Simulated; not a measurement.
Nudged elastic band run: C₃H₉BOSi

Input file:

```yaml
crystal:
  periodic: [false, false, false]
  atoms:
    - { symbol: B, position_ang: [-0.671416, -2.384091, 0.858114] }
    - { symbol: C, position_ang: [-0.921557, -0.982039, 0.270374] }
    - { symbol: C, position_ang: [0.023813, -0.074971, -0.122703] }
    - { symbol: C, position_ang: [1.515678, -0.272654, -0.029905] }
    - { symbol: Si, position_ang: [-0.548657, 1.595119, -0.878438] }
    - { symbol: O, position_ang: [0.172141, 2.951912, -0.070715] }
    - { symbol: H, position_ang: [-1.59875, -3.084708, 1.142359] }
    - { symbol: H, position_ang: [0.427938, -2.812757, 1.049103] }
    - { symbol: H, position_ang: [-1.963303, -0.672393, 0.144052] }
    - { symbol: H, position_ang: [1.788797, -1.224769, 0.429419] }
    - { symbol: H, position_ang: [1.969603, -0.224737, -1.029954] }
    - { symbol: H, position_ang: [1.970276, 0.54333, 0.548016] }
    - { symbol: H, position_ang: [-0.04989, 1.729446, -2.283178] }
    - { symbol: H, position_ang: [-2.053089, 1.634719, -0.821596] }
    - { symbol: H, position_ang: [-0.083483, 3.227792, 0.824551] }
basis:
  gaussian: { orbitals: "6-31G" }
hamiltonian:
  xc: b3lyp
neb:
  order_check: false
  images: 7
  f_tol: 0.05
  max_iterations: 21
  final_atoms:
    - { symbol: B, position_ang: [-0.57014011, -0.97430201, 1.31038505] }
    - { symbol: C, position_ang: [-0.95659737, -1.50818594, -0.07755898] }
    - { symbol: C, position_ang: [0.06415115, -0.3046605, 0.08088981] }
    - { symbol: C, position_ang: [1.55106148, -0.53204487, -0.23805206] }
    - { symbol: Si, position_ang: [-0.6101681, 1.3475272, -0.55987047] }
    - { symbol: O, position_ang: [0.11987901, 2.74045018, 0.17502894] }
    - { symbol: H, position_ang: [-0.56022081, -2.46817638, -0.4130351] }
    - { symbol: H, position_ang: [-0.60832867, -1.08284526, 2.48745821] }
    - { symbol: H, position_ang: [-1.92713729, -1.29348925, -0.52482903] }
    - { symbol: H, position_ang: [1.89595162, -1.51358545, 0.11221392] }
    - { symbol: H, position_ang: [1.73206622, -0.48733414, -1.32025531] }
    - { symbol: H, position_ang: [2.1770184, 0.22881701, 0.24207461] }
    - { symbol: H, position_ang: [-0.26112984, 1.51696335, -2.00598994] }
    - { symbol: H, position_ang: [-2.10692489, 1.34471454, -0.36189464] }
    - { symbol: H, position_ang: [0.0386202, 2.93535052, 1.12293398] }
  initial_path:
    images:
      - { positions_ang: [[-0.671416, -2.384091, 0.858114], [-0.921557, -0.982039, 0.270374], [0.023813, -0.074971, -0.122703], [1.515678, -0.272654, -0.029905], [-0.548657, 1.595119, -0.878438], [0.172141, 2.951912, -0.070715], [-1.59875, -3.084708, 1.142359], [0.427938, -2.812757, 1.049103], [-1.963303, -0.672393, 0.144052], [1.788797, -1.224769, 0.429419], [1.969603, -0.224737, -1.029954], [1.970276, 0.54333, 0.548016], [-0.04989, 1.729446, -2.283178], [-2.053089, 1.634719, -0.821596], [-0.083483, 3.227792, 0.824551]] }
      - { positions_ang: [[-0.60640057, -2.30304795, 1.01569469], [-0.87639043, -0.90184099, 0.3852334], [0.04352488, -0.06835183, -0.11917805], [1.52973908, -0.35582048, -0.12552952], [-0.50196658, 1.5826859, -0.88619114], [-0.03372728, 2.90141545, 0.02644818], [-1.57912127, -2.76052518, 1.03957899], [0.47051129, -2.75411934, 1.12190428], [-1.89782271, -0.55076121, 0.34663457], [1.6907428, -1.32231193, 0.1093125], [1.98959782, -0.15924202, -1.04349992], [2.00535695, 0.23323633, 0.54751401], [0.12567534, 1.81088585, -2.16256502], [-1.94319352, 1.56542999, -1.0312409], [-0.4384248, 3.03156641, 0.80538292]] }
      - { positions_ang: [[-0.54138514, -2.22200489, 1.17327538], [-0.83122387, -0.82164299, 0.5000928], [0.06323676, -0.06173266, -0.11565309], [1.54380017, -0.43898695, -0.22115405], [-0.45527616, 1.5702528, -0.89394428], [-0.23959555, 2.85091889, 0.12361137], [-1.55949253, -2.43634237, 0.93679898], [0.51308458, -2.69548167, 1.19470556], [-1.83234243, -0.42912942, 0.54921714], [1.59268859, -1.41985486, -0.210794], [2.00959264, -0.09374703, -1.05704584], [2.04043789, -0.07685734, 0.54701202], [0.30124068, 1.8923257, -2.04195203], [-1.83329803, 1.49614098, -1.2408858], [-0.7933666, 2.83534082, 0.78621484]] }
      - { positions_ang: [[-0.47636972, -2.14096184, 1.33085608], [-0.7860573, -0.74144498, 0.6149522], [0.08294864, -0.05511348, -0.11212814], [1.55786125, -0.52215343, -0.31677857], [-0.40858574, 1.55781969, -0.90169743], [-0.44546383, 2.80042234, 0.22077455], [-1.5398638, -2.11215955, 0.83401897], [0.55565787, -2.63684401, 1.26750685], [-1.76686214, -0.30749762, 0.75179972], [1.49463439, -1.5173978, -0.53090049], [2.02958746, -0.02825205, -1.07059177], [2.07551884, -0.38695101, 0.54651003], [0.47680603, 1.97376555, -1.92133905], [-1.72340255, 1.42685197, -1.45053071], [-1.1483084, 2.63911523, 0.76704676]] }
      - { positions_ang: [[-0.41135429, -2.05991879, 1.48843677], [-0.74089074, -0.66124698, 0.7298116], [0.10266052, -0.04849431, -0.10860318], [1.57192233, -0.60531991, -0.4124031], [-0.36189531, 1.54538659, -0.90945057], [-0.65133211, 2.74992578, 0.31793774], [-1.52023507, -1.78797673, 0.73123896], [0.59823115, -2.57820634, 1.34030813], [-1.70138185, -0.18586583, 0.95438229], [1.39658019, -1.61494073, -0.85100699], [2.04958228, 0.03724294, -1.08413769], [2.11059979, -0.69704468, 0.54600804], [0.65237137, 2.0552054, -1.80072606], [-1.61350706, 1.35756296, -1.66017561], [-1.5032502, 2.44288964, 0.74787868]] }
      - { positions_ang: [[-0.45105074, -1.78851459, 1.44392384], [-0.7948174, -0.87298172, 0.52796895], [0.09303318, -0.11253586, -0.06122993], [1.56670712, -0.58700115, -0.36881534], [-0.42396351, 1.49592174, -0.82205554], [-0.45852933, 2.74755688, 0.28221054], [-1.2802315, -1.95802665, 0.44517044], [0.2965912, -2.20436607, 1.62709565], [-1.75782071, -0.46277169, 0.58457946], [1.52142305, -1.58960191, -0.61020176], [1.97020327, -0.09390133, -1.14316709], [2.12720444, -0.46557926, 0.47002468], [0.42399607, 1.92064489, -1.85204203], [-1.73686152, 1.35435085, -1.33560537], [-1.1177826, 2.56600486, 0.84164251]] }
      - { positions_ang: [[-0.4907472, -1.5171104, 1.39941091], [-0.84874405, -1.08471646, 0.32612631], [0.08340584, -0.1765774, -0.01385668], [1.5614919, -0.56868239, -0.32522758], [-0.4860317, 1.44645689, -0.73466052], [-0.26572655, 2.74518798, 0.24648334], [-1.04022794, -2.12807656, 0.15910193], [-0.00504876, -1.8305258, 1.91388317], [-1.81425957, -0.73967754, 0.21477663], [1.6462659, -1.56426309, -0.36939653], [1.89082425, -0.2250456, -1.2021965], [2.1438091, -0.23411384, 0.39404132], [0.19562076, 1.78608437, -1.903358], [-1.86021598, 1.35113875, -1.01103513], [-0.732315, 2.68912008, 0.93540633]] }
      - { positions_ang: [[-0.53044366, -1.2457062, 1.35489798], [-0.90267071, -1.2964512, 0.12428367], [0.0737785, -0.24061895, 0.03351656], [1.55627669, -0.55036363, -0.28163982], [-0.5480999, 1.39699205, -0.64726549], [-0.07292377, 2.74281908, 0.21075614], [-0.80022438, -2.29812647, -0.12696658], [-0.30668871, -1.45668553, 2.20067069], [-1.87069843, -1.0165834, -0.1550262], [1.77110876, -1.53892427, -0.1285913], [1.81144523, -0.35618987, -1.2612259], [2.16041375, -0.00264841, 0.31805797], [-0.03275454, 1.65152386, -1.95467397], [-1.98357043, 1.34792664, -0.68646488], [-0.3468474, 2.8122353, 1.02917016]] }
      - { positions_ang: [[-0.57014011, -0.97430201, 1.31038505], [-0.95659737, -1.50818594, -0.07755898], [0.06415115, -0.3046605, 0.08088981], [1.55106148, -0.53204487, -0.23805206], [-0.6101681, 1.3475272, -0.55987047], [0.11987901, 2.74045018, 0.17502894], [-0.56022081, -2.46817638, -0.4130351], [-0.60832867, -1.08284526, 2.48745821], [-1.92713729, -1.29348925, -0.52482903], [1.89595162, -1.51358545, 0.11221392], [1.73206622, -0.48733414, -1.32025531], [2.1770184, 0.22881701, 0.24207461], [-0.26112984, 1.51696335, -2.00598994], [-2.10692489, 1.34471454, -0.36189464], [0.0386202, 2.93535052, 1.12293398]] }
```

Launched with:

```bash
$ dft run input.yaml --threads 1 --pin off --max-ram 2048MiB --backend cpu --events-out ev --progress --plain --runs-dir out
```

Output, in part (warnings, iteration lines):

```
NEB end point (image 0): max|allowed force component| = 6.749e-3 eV/Å (the criterion of neb.relax_end_points is 1.000e-2)
NEB end point (image 8): max|allowed force component| = 1.666e-2 eV/Å (the criterion of neb.relax_end_points is 1.000e-2)
NEB iter   1: max|band force component| = 2.234e1 eV/Å  barrier→ = 13.5191 eV  barrier← = 12.8256 eV  Δτ_max = 0.2000 Å  (251 SCF iters)
NEB iter   2: max|band force component| = 5.937e0 eV/Å  barrier→ = 5.8861 eV  barrier← = 5.1926 eV  Δτ_max = 0.1992 Å  (230 SCF iters)
NEB iter   3: max|band force component| = 3.995e0 eV/Å  barrier→ = 3.9799 eV  barrier← = 3.2864 eV  Δτ_max = 0.1966 Å  (219 SCF iters)
NEB iter   4: max|band force component| = 3.078e0 eV/Å  barrier→ = 3.0403 eV  barrier← = 2.3468 eV  Δτ_max = 0.1979 Å  (222 SCF iters)
NEB iter   5: max|band force component| = 2.157e0 eV/Å  barrier→ = 2.3538 eV  barrier← = 1.6603 eV  Δτ_max = 0.2000 Å  (221 SCF iters)
NEB iter   6: max|band force component| = 1.393e0 eV/Å  barrier→ = 2.3280 eV  barrier← = 1.6344 eV  Δτ_max = 0.1887 Å  (218 SCF iters)
NEB iter   7: max|band force component| = 3.458e0 eV/Å  barrier→ = 2.3589 eV  barrier← = 1.6654 eV  Δτ_max = 0.0955 Å  (208 SCF iters)
NEB iter   8: max|band force component| = 1.506e0 eV/Å  barrier→ = 2.3752 eV  barrier← = 1.6816 eV  Δτ_max = 0.1909 Å  (207 SCF iters)
NEB iter   9: max|band force component| = 1.168e0 eV/Å  barrier→ = 2.1839 eV  barrier← = 1.4903 eV  Δτ_max = 0.1892 Å  (209 SCF iters)
NEB iter  10: max|band force component| = 9.952e-1 eV/Å  barrier→ = 2.0705 eV  barrier← = 1.3770 eV  Δτ_max = 0.1913 Å  (208 SCF iters)
NEB iter  11: max|band force component| = 7.290e-1 eV/Å  barrier→ = 2.1876 eV  barrier← = 1.4940 eV  Δτ_max = 0.1913 Å  (213 SCF iters)
NEB iter  12: max|band force component| = 5.137e-1 eV/Å  barrier→ = 2.3361 eV  barrier← = 1.6425 eV  Δτ_max = 0.1911 Å  (215 SCF iters)
NEB iter  13: max|band force component| = 2.895e0 eV/Å  barrier→ = 2.4151 eV  barrier← = 1.7216 eV  CI = image 6  Δτ_max = 0.1937 Å  (213 SCF iters)
NEB iter  14: max|band force component| = 2.133e0 eV/Å  barrier→ = 2.4235 eV  barrier← = 1.7299 eV  CI = image 6  Δτ_max = 0.2000 Å  (214 SCF iters)
NEB iter  15: max|band force component| = 2.095e0 eV/Å  barrier→ = 2.3750 eV  barrier← = 1.6814 eV  CI = image 6  Δτ_max = 0.2000 Å  (213 SCF iters)
NEB iter  16: max|band force component| = 1.914e0 eV/Å  barrier→ = 2.4111 eV  barrier← = 1.7175 eV  CI = image 6  Δτ_max = 0.2000 Å  (210 SCF iters)
NEB iter  17: max|band force component| = 1.958e0 eV/Å  barrier→ = 2.5766 eV  barrier← = 1.8830 eV  CI = image 6  Δτ_max = 0.1002 Å  (210 SCF iters)
NEB iter  18: max|band force component| = 1.754e0 eV/Å  barrier→ = 2.7125 eV  barrier← = 2.0189 eV  CI = image 6  Δτ_max = 0.2000 Å  (210 SCF iters)
NEB iter  19: max|band force component| = 1.771e0 eV/Å  barrier→ = 2.8591 eV  barrier← = 2.1655 eV  CI = image 6  Δτ_max = 0.2000 Å  (215 SCF iters)
NEB iter  20: max|band force component| = 1.969e0 eV/Å  barrier→ = 2.7672 eV  barrier← = 2.0736 eV  CI = image 6  Δτ_max = 0.1017 Å  (213 SCF iters)
NEB iter  21: max|band force component| = 1.236e0 eV/Å  barrier→ = 2.6294 eV  barrier← = 1.9359 eV  CI = image 6  Δτ_max = 0.2000 Å  (214 SCF iters)
Error: NEB band did not converge after 21 iterations: max|band force component| = 1.24e0 eV/Å (threshold 5.0e-2); raise `neb.max_iterations` in a new run, which can start from the last band evaluated (`neb.initial_path`, with `crystal.atoms` and `neb.final_atoms` set to its first and last images), …
```

The run ended unconverged. The band didn't meet its force threshold, so its energies are provisional: the largest band force was still 1.24 eV/Å, and over the last iterations the top moved between 2.63 and 2.86 eV. The orbitals stay closed-shell, which can raise the energy where a bond breaks towards radicals; this wasn't checked here. Limits of this set-up: no polarisation functions.

Final band (atoms are numbered from 1 in the order of the input):

```
image  path coordinate (Å)  energy (kJ/mol)  B1–H7 (Å)  B1–C3 (Å)  C2–H7 (Å)
    0                 0.00              0.0       1.20       2.60       2.37
    1                 1.30             12.9       1.19       2.60       2.39
    2                 2.60             26.7       1.21       2.63       2.41
    3                 3.92             11.4       1.20       2.60       2.38
    4                 5.29             35.2       1.19       2.53       2.40
    5                 6.67            163.9       1.16       2.23       2.24
    6                 8.05            253.7       1.24       1.77       1.55
    7                 9.33             82.6       2.13       1.55       1.10
    8                10.61             66.9       2.28       1.54       1.09
```

The run took 24 min on 1 thread of Arm Neoverse N1, with other jobs on the host, peak memory 0.2 GiB.
